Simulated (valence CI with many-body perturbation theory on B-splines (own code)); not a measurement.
## Bk XCI: E2, M1 decay

Computed by valence CI with perturbative core correlation (CI+MBPT): five valence electrons over a frozen Dirac-Fock core [He], a basis of 11 s, 11 p, 10 d, 8 f, 5 g, 2 h functions for each j, with the one-electron correlation potential Σ1 (screened to all orders), the two-electron term Σ2, the three-electron term Σ3, Breit, model QED; selected single and double excitations, second order for the rest, scaled by the run's own slope (own B-spline code, finite nucleus).

No measured spectrum was set against this ion. As an estimate, large intervals hold to a few tenths of a per cent, small ones and those within an open d or f shell to about a per cent. Among the levels kept, up to 7600 cm⁻¹ of a level comes from second order outside the variational space, and about a tenth of that is noise between levels of different J, which matters for small intervals.

Lines 1 to 50 of 120 in falling wavelength, among levels below 2005.9 Ry, chosen from the decays that carry over 1 % of a level's rate. Wavelengths and rates use the calculated energies. Electric multipoles are in the length gauge, E1 and E2 with the static RPA response of the core. Weak lines are less certain than strong ones. Lines between different terms over intervals too small for the method are left out, as are lines whose strength nearly cancels. The highest levels of a list are the least certain.

Levels are named by their leading jj configuration (3d3/2^4 stands for four electrons in 3d with j = 3/2), which in mixed levels can hold well under half, so a name can repeat and another be missing. Letters in brackets count levels of one name in rising energy.

```tsv
λ vac (Å)	Upper	Lower	Type	A (s⁻¹)	Branch %
3.133	(2s^2 2p1/2^2 6h11/2) J=11/2	(2s^2 2p1/2^2 4f7/2) J=7/2	E2	1.65e+12	1.4
3.093	(2s^2 2p1/2^2 6h9/2) J=9/2	(2s^2 2p1/2^2 4f5/2) J=5/2	E2	1.55e+12	1.3
2.409	(2s^2 2p1/2 2p3/2^2) J=3/2	(2s^2 2p1/2^2 2p3/2) J=3/2	M1	1.15e+12	99.4
2.404	(2s^2 2p1/2 2p3/2 3d5/2) J=7/2 [a]	(2s^2 2p1/2^2 3d5/2) J=5/2	M1	4.30e+11	2.1
2.400	(2s^2 2p1/2 2p3/2^2) J=5/2	(2s^2 2p1/2^2 2p3/2) J=3/2	M1	1.90e+11	88.8
2.400	(2s^2 2p1/2 2p3/2^2) J=5/2	(2s^2 2p1/2^2 2p3/2) J=3/2	E2	2.40e+10	11.2
2.400	(2s^2 2p1/2 2p3/2 3p3/2) J=5/2 [a]	(2s^2 2p1/2^2 3p3/2) J=3/2	M1	7.31e+11	2.1
2.398	(2s^2 2p3/2^3) J=3/2	(2s^2 2p1/2 2p3/2^2) J=1/2	M1	2.89e+11	8.6
2.397	(2s^2 2p1/2 2p3/2 3p3/2) J=1/2 [a]	(2s^2 2p1/2^2 3p3/2) J=3/2	M1	5.66e+11	1.5
2.394	(2s^2 2p1/2 2p3/2 3p1/2) J=1/2	(2s^2 2p1/2^2 3p1/2) J=1/2	M1	7.80e+11	8.0
2.392	(2s^2 2p1/2 2p3/2 3p1/2) J=3/2 [a]	(2s^2 2p1/2^2 3p1/2) J=1/2	M1	5.51e+11	4.9
2.383	(2s^2 2p3/2^2 3p1/2) J=3/2	(2s^2 2p1/2 2p3/2 3p1/2) J=3/2 [b]	M1	6.18e+11	2.7
2.377	(2s^2 2p1/2 2p3/2 3p3/2) J=3/2 [b]	(2s^2 2p1/2^2 3p3/2) J=3/2	M1	4.46e+11	1.3
2.362	(2s^2 2p3/2^2 3p3/2) J=7/2	(2s^2 2p1/2 2p3/2 3p3/2) J=7/2	M1	5.18e+11	1.0
2.361	(2s^2 2p1/2 2p3/2^2) J=1/2	(2s^2 2p1/2^2 2p3/2) J=3/2	M1	5.99e+11	97.0
2.361	(2s^2 2p1/2 2p3/2^2) J=1/2	(2s^2 2p1/2^2 2p3/2) J=3/2	E2	1.87e+10	3.0
2.359	(2s^2 2p3/2^3) J=3/2	(2s^2 2p1/2 2p3/2^2) J=5/2	M1	3.03e+11	9.0
2.359	(2s^2 2p3/2^3) J=3/2	(2s^2 2p1/2 2p3/2^2) J=5/2	E2	3.95e+10	1.2
2.357	(2s^2 2p3/2^2 3p3/2) J=1/2	(2s^2 2p1/2 2p3/2 3p3/2) J=1/2 [a]	M1	7.84e+11	1.5
2.352	(2s^2 2p1/2 2p3/2 3p1/2) J=3/2 [b]	(2s^2 2p1/2^2 3p1/2) J=1/2	M1	2.33e+11	1.1
2.350	(2s^2 2p3/2^3) J=3/2	(2s^2 2p1/2 2p3/2^2) J=3/2	M1	1.20e+12	35.8
2.348	(2s^2 2p3/2^2 3p1/2) J=5/2	(2s^2 2p1/2 2p3/2 3p1/2) J=5/2	M1	5.65e+11	2.5
2.344	(2s^2 2p3/2^2 3p1/2) J=5/2	(2s^2 2p1/2 2p3/2 3p1/2) J=3/2 [a]	M1	5.76e+11	2.6
2.341	(2s^2 2p3/2^2 3p1/2) J=3/2	(2s^2 2p1/2 2p3/2 3p1/2) J=1/2	M1	4.99e+11	2.2
2.340	(2s^2 2p3/2^2 3p1/2) J=1/2	(2s^2 2p1/2 2p3/2 3p1/2) J=3/2 [b]	M1	2.41e+11	1.1
2.326	(2s^2 2p3/2^2 3p3/2) J=3/2 [b]	(2s^2 2p1/2 2p3/2 3p3/2) J=3/2 [b]	M1	5.19e+11	1.0
2.302	(2s^2 2p3/2^2 3p1/2) J=1/2	(2s^2 2p1/2 2p3/2 3p1/2) J=3/2 [a]	M1	5.90e+11	2.7
2.300	(2s^2 2p3/2^2 3p1/2) J=1/2	(2s^2 2p1/2 2p3/2 3p1/2) J=1/2	M1	4.17e+11	1.9
1.512	(2s^2 2p1/2^2 5g9/2) J=9/2	(2s^2 2p1/2^2 3d5/2) J=5/2	E2	6.31e+12	2.1
1.452	(2s^2 2p1/2^2 5g7/2) J=7/2	(2s^2 2p1/2^2 3d3/2) J=3/2	E2	5.90e+12	1.9
1.294	(2s^2 2p1/2^2 6g9/2) J=9/2	(2s^2 2p1/2^2 3d5/2) J=5/2	E2	4.64e+12	2.7
1.249	(2s^2 2p1/2^2 6g7/2) J=7/2	(2s^2 2p1/2^2 3d3/2) J=3/2	E2	4.38e+12	2.4
0.8279	(2s^2 2p1/2 2p3/2 3p1/2) J=1/2	(2s^2 2p1/2 2p3/2^2) J=1/2	M1	3.45e+11	3.5
0.8277	(2s^2 2p1/2 2p3/2 3p1/2) J=3/2 [a]	(2s^2 2p1/2 2p3/2^2) J=1/2	E2	1.22e+12	10.8
0.8277	(2s^2 2p1/2 2p3/2 3p1/2) J=3/2 [a]	(2s^2 2p1/2 2p3/2^2) J=1/2	M1	1.87e+11	1.7
0.8271	(2s^2 2p1/2 2p3/2 3p1/2) J=5/2	(2s^2 2p1/2 2p3/2^2) J=1/2	E2	2.66e+12	19.7
0.8238	(2s^2 2p1/2^2 3p1/2) J=1/2	(2s^2 2p1/2^2 2p3/2) J=3/2	E2	1.36e+13	92.3
0.8238	(2s^2 2p1/2^2 3p1/2) J=1/2	(2s^2 2p1/2^2 2p3/2) J=3/2	M1	1.04e+12	7.0
0.8232	(2s^2 2p1/2 2p3/2 3p1/2) J=1/2	(2s^2 2p1/2 2p3/2^2) J=5/2	E2	2.77e+12	28.2
0.8229	(2s^2 2p1/2 2p3/2 3p1/2) J=3/2 [a]	(2s^2 2p1/2 2p3/2^2) J=5/2	M1	6.57e+11	5.8
0.8229	(2s^2 2p1/2 2p3/2 3p1/2) J=3/2 [a]	(2s^2 2p1/2 2p3/2^2) J=5/2	E2	2.17e+11	1.9
0.8229	(2s^2 2p1/2 2p3/2 3p1/2) J=3/2 [b]	(2s^2 2p1/2 2p3/2^2) J=1/2	E2	1.43e+12	7.0
0.8224	(2s^2 2p1/2 2p3/2 3p1/2) J=5/2	(2s^2 2p1/2 2p3/2^2) J=5/2	E2	7.69e+12	56.9
0.8224	(2s^2 2p1/2 2p3/2 3p1/2) J=5/2	(2s^2 2p1/2 2p3/2^2) J=5/2	M1	4.95e+11	3.7
0.8221	(2s^2 2p1/2 2p3/2 3p1/2) J=1/2	(2s^2 2p1/2 2p3/2^2) J=3/2	E2	4.16e+12	42.4
0.8221	(2s^2 2p1/2 2p3/2 3p1/2) J=1/2	(2s^2 2p1/2 2p3/2^2) J=3/2	M1	8.85e+11	9.0
0.8219	(2s^2 2p1/2 2p3/2 3p1/2) J=3/2 [a]	(2s^2 2p1/2 2p3/2^2) J=3/2	E2	7.96e+12	70.1
0.8213	(2s^2 2p1/2 2p3/2 3p1/2) J=5/2	(2s^2 2p1/2 2p3/2^2) J=3/2	E2	1.93e+12	14.3
0.8211	(2s^2 2p3/2^2 3p1/2) J=5/2	(2s^2 2p3/2^3) J=3/2	E2	9.53e+12	42.5
0.8210	(2s^2 2p3/2^2 3p1/2) J=3/2	(2s^2 2p3/2^3) J=3/2	E2	2.75e+12	12.2
```

The calculation behind this took 4.1 min of wall time on one thread of Arm Neoverse N1. The host was shared with other jobs.
